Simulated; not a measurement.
Method: CAM-B3LYP-D3(BJ)/def2-SVP // PBE-D3(BJ)/def2-SVP run with an electronic-structure code. Isolated molecules, 0 K electronic values unless said otherwise. One relaxed conformer stands for a flexible species; it need not be the lowest.  In the def2 sets, heavy atoms carry core potentials.

Reference species: football cage [(HSn)11(isopropylSn)O14(OH)6]2+, six-coordinate site (charge +2, multiplicity 1).

```yaml
LUMO: -6.40 eV
HOMO: -13.64 eV
HOMO–LUMO gap: 7.25 eV
```

After one change: the LUMO falls by 0.04 eV; the HOMO falls by 0.51 eV; the HOMO–LUMO gap goes up by 0.46 eV.

Name the change that produced these shifts. The new species is one of these.
A. football cage [(HSn)11(vinylSn)O14(OH)6]2+, six-coordinate site
B. football cage [(HSn)11(tert-butylSn)O14(OH)6]2+, six-coordinate site
C. football cage [(HSn)11(n-butylSn)O14(OH)6]2+, six-coordinate site
D. football cage [(HSn)11(allylSn)O14(OH)6]2+, six-coordinate site

A, football cage [(HSn)11(vinylSn)O14(OH)6]2+, six-coordinate site
